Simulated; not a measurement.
Results of a calculation; reference values are marked as such.
Eu2+, 61 electrons, occupied as [Xe] 4f6.5 6p0.5 (fractional occupations, a model configuration). Level of theory: Dirac Kohn-Sham, PBEsol, spin-unpolarised, spherical densities, finite nucleus; open shells fill j = l - 1/2 first; Fermi nuclear charge, rms radius 5.1115 fm (a radial shooting solver on a logarithmic mesh with Libxc functionals).

X-ray form factor f0, the Fourier transform of the density (f0(0) = 61):

sin(theta)/lambda (1/angstrom)  f0 (electrons)
0.05                                    60.164
0.1                                     57.988
0.15                                    55.045
0.2                                     51.735
0.25                                    48.335
0.3                                     45.061
0.4                                     39.322
0.5                                     34.687
0.6                                     30.856
0.8                                     24.829
1                                       20.611
1.25                                    17.259
1.5                                     15.012
2                                       11.344

Run time: the calculation behind this took 0.24 s on one thread (processor not recorded).
